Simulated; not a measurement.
Consider the formal exchange of groups at the Sn–H bond: `[OH][SnH]([OH])[Br]` + `NC(F)(S)C=O` → `[OH][Sn]([OH])([F])[Br]` + `NC(S)C=O`.

Isolated molecules relaxed with PBE0-D4/def2-TZVP; ΔE leaves out vibrations. CBS: MP2 limit from def2 TZ/QZ plus the TZ coupled-cluster correction, frozen cores. Functionals use def2-TZVPP. B3LYP here is the variant with VWN-RPA as its local correlation; programs differ in this. Elements past krypton have def2 core potentials. For Br, Sn outer-core shells are correlated without core-valence functions, which leaves a few kJ/mol of doubt a bond. Scalar relativity is left out up to krypton. Each species was taken in one conformer, which may not be the lowest.

CCSD(T)/CBS gives -25.3 kcal/mol.

(1) Another level gave -24.8 kcal/mol. Which?
A. B3LYP-D4/def2-TZVPP
B. SCS-MP2/def2-TZVPP
C. B2PLYP/def2-TZVPP
D. PBE0-D4/def2-TZVPP

Largest T1 diagnostic among the species: 0.014.

Results:

(1) B. SCS-MP2/def2-TZVPP -24.8, B2PLYP -23.7, B3LYP-D4 -22.4, PBE0-D4 -21.3 kcal/mol.

CCSD(T)/CBS has its own doubt, a few kJ/mol and more with outer-core shells, so smaller differences from it don't rank the levels.

Wall-clock times of runs on species here: CCSD(T)/def2-TZVPP single point (4 runs), 8 s to 4.5 min each. They ran on 2 to 4 threads of various AMD EPYC and Arm Neoverse processors, plus one NVIDIA H100 GPU for one of the runs. Shared hosts and GPUs; development build.
